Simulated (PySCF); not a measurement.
Trends in electronic spectra. Level of theory: PySCF 2.14.0, density-fitted response routines, TDDFT CAM-B3LYP/def2-SVPD, vertical, gas phase, core orbitals frozen in the response. Geometries: PBE0-D3(BJ)/def2-SVP; one conformer of each isolated species. Triplets are in the Tamm–Dancoff approximation. Atoms past krypton carry core potentials; spin–orbit coupling is left out.

Task: Rank by computed HOMO energy, highest first.
A. `[H][In]([H])([H])<-[Sb]([CH3])([CH3])[CH3]`
B. `[NH2][Cu]<-[n]1ccccc1`
C. `BrCBr`
D. `C[SiH2]OCC(F)(F)F`
E. `C=CO[SiH2]OC(C)C`

Result: B (-6.23 eV), E (-8.31 eV), A (-8.49 eV), C (-9.55 eV), D (-10.03 eV).

```tsv
SMILES	HOMO (eV)	f (S1)	LUMO (eV)	gap (eV)	first f ≥ 0.01 (nm)	S1 mainly
[NH2][Cu]<-[n]1ccccc1	-6.23	0.042	-0.93	5.29	399	H→L (85%)
C=CO[SiH2]OC(C)C	-8.31	0.030	1.23	9.54	187	H→L+1 (56%)
[H][In]([H])([H])<-[Sb]([CH3])([CH3])[CH3]	-8.49	0.045	0.57	9.06	202	H→L+1/L+2 (≥42%)
BrCBr	-9.55	0.000	-0.15	9.40	214	H-1→L (90%)
C[SiH2]OCC(F)(F)F	-10.03	0.005	1.08	11.11	152	H→L (80%)
```

H and L stand for HOMO and LUMO. A slash joins orbitals within 0.01 eV of each other, whose weights are summed (≥ marks a lower bound).

- `[NH2][Cu]<-[n]1ccccc1`: for S1 the Löwdin share of copper is 22% in HOMO and at most 12% in LUMO.
- `C=CO[SiH2]OC(C)C`: Löwdin shares by element: HOMO carbon 64% or more, oxygen 23% or more; LUMO silicon 24%, carbon 20% or more, oxygen 6% or more (atoms not listed hold the other 51%).
- `[H][In]([H])([H])<-[Sb]([CH3])([CH3])[CH3]`: Löwdin shares by element: HOMO antimony 40%, indium 19%, carbon 16% or more (atoms not listed hold the other 24%); LUMO indium 52%, antimony 7%, carbon 5% or more, hydrogen 5% or more (atoms not listed hold the other 31%).
- `BrCBr`: Löwdin shares by element: HOMO bromine 96%; LUMO bromine 71%, carbon 22%.
- `C[SiH2]OCC(F)(F)F`: Löwdin shares by element: HOMO oxygen 46%, hydrogen 20% or more, silicon 16% (atoms not listed hold the other 18%); LUMO silicon 24%, hydrogen 17% or more, carbon 16% or more (atoms not listed hold the other 43%).


Run times: 5 timed runs behind this (TDDFT CAM-B3LYP/def2-SVPD; inputs of 5 to 20 atoms) needed 37 s to 6.8 min of wall time each (median 1.8 min), on one thread of various Arm Neoverse and Intel Xeon processors (where recorded). Some hosts were shared, so the times are rough.
